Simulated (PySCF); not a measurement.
Job file and geometry (Å, from GFN2-xTB) of an NMR shielding run on SMILES [SiH2](/C=C\[SiH2]OC)N, C3H11NOSi2, PySCF, GIAO PBE0/pcSseg-1 NMR shielding, non-relativistic, gas phase; density fitting, a coarse starting grid and PySCF grid level 2 are the driver's defaults:

```
$ OMP_NUM_THREADS=1 python probes_run.py task.json out

{"job": {"kind": "nmr", "xc": "PBE0", "basis": "pcSseg-1"}, "charge": 0, "multiplicity": 1}
C      2.401112     0.715720     0.519727
O      1.703125    -0.333308     1.115122
Si     1.145846    -1.696446     0.425503
C     -0.012721    -1.379188    -1.030362
C     -0.982593    -0.467293    -1.081972
Si    -1.478990     0.713993     0.297831
N     -2.833192     1.551034    -0.376956
H      1.851986     1.118454    -0.335078
H      2.530687     1.502579     1.264388
H      3.385102     0.382642     0.178501
H      2.256311    -2.506291    -0.102993
H      0.508893    -2.281945     1.596292
H      0.142551    -2.002729    -1.908285
H     -1.556620    -0.379524    -2.001617
H     -0.512004     1.785361     0.548048
H     -1.751405    -0.040392     1.532659
H     -3.572234     1.014260    -0.802064
H     -3.234613     2.309390     0.149601
```

Question: Write the output of this run.

Answer: 
```
coarse grid: 15480 points
cycle   1  E = -829.1635377544  dE =  6.075e-01  |g| = 7.773e-01  |ddm| = 3.759e+00
cycle   2  E = -829.0165067373  dE =  1.470e-01  |g| = 1.170e+00  |ddm| = 1.734e+00
cycle   3  E = -829.2794372117  dE = -2.629e-01  |g| = 1.182e-01  |ddm| = 1.201e+00
cycle   4  E = -829.2817248265  dE = -2.288e-03  |g| = 5.031e-02  |ddm| = 1.279e-01
cycle   5  E = -829.2822894105  dE = -5.646e-04  |g| = 1.183e-02  |ddm| = 4.971e-02
cycle   6  E = -829.2823142129  dE = -2.480e-05  |g| = 5.671e-03  |ddm| = 1.295e-02
cycle   7  E = -829.2823227632  dE = -8.550e-06  |g| = 8.612e-04  |ddm| = 5.441e-03
final grid: 138768 points
cycle   8  E = -829.3300706976  dE = -1.832e-05  |g| = 1.175e-02  |ddm| = 2.341e-02
cycle   9  E = -829.3300429981  dE =  2.770e-05  |g| = 1.688e-02  |ddm| = 2.017e-02
cycle  10  E = -829.3300974697  dE = -5.447e-05  |g| = 1.362e-03  |ddm| = 1.264e-02
cycle  11  E = -829.3300978708  dE = -4.011e-07  |g| = 2.027e-04  |ddm| = 1.382e-03
cycle  12  E = -829.3300978784  dE = -7.519e-09  |g| = 8.721e-05  |ddm| = 2.530e-04
cycle  13  E = -829.3300978799  dE = -1.542e-09  |g| = 3.067e-05  |ddm| = 8.564e-05
cycle  14  E = -829.3300978801  dE = -2.192e-10  |g| = 1.053e-05  |ddm| = 3.357e-05
converged SCF energy = -829.3300978801

GIAO shielding tensors (ppm)
atom      isotropic    diamagn.    paramagn.     s11        s22        s33       span
  0 C      134.081     244.179    -110.098    106.764    112.429    183.050     76.286
  1 O      334.772     397.407     -62.634    278.957    344.491    380.870    101.913
  2 Si     382.042     881.052    -499.010    340.874    362.755    442.498    101.624
  3 C       31.016     261.803    -230.787    -87.355     15.056    165.347    252.702
  4 C       21.754     261.068    -239.314    -98.258      6.167    157.353    255.610
  5 Si     393.915     881.276    -487.361    356.935    374.227    450.585     93.650
  6 N      259.861     315.214     -55.353    224.186    257.584    297.813     73.627
  7 H       28.041      32.112      -4.071     23.668     27.482     32.973      9.305
  8 H       27.868      28.878      -1.010     24.160     25.297     34.149      9.989
  9 H       28.189      28.174       0.015     24.090     25.865     34.612     10.523
 10 H       26.683      29.248      -2.565     23.070     25.043     31.936      8.866
 11 H       26.748      30.236      -3.488     24.072     24.632     31.540      7.468
 12 H       24.597      31.268      -6.671     22.449     24.266     27.077      4.628
 13 H       24.164      32.294      -8.130     20.888     23.709     27.893      7.005
 14 H       26.701      32.283      -5.582     22.527     26.682     30.893      8.367
 15 H       26.325      31.346      -5.021     22.123     26.392     30.460      8.336
 16 H       31.767      30.329       1.438     24.432     28.364     42.506     18.075
 17 H       31.668      29.218       2.450     24.007     27.544     43.454     19.447
```

Size and cost of the density-fitted run: 188 basis functions, 20 s wall time on 1 thread of an AMD EPYC 9R45 96-Core, shared host; peak memory 0.85 GiB.
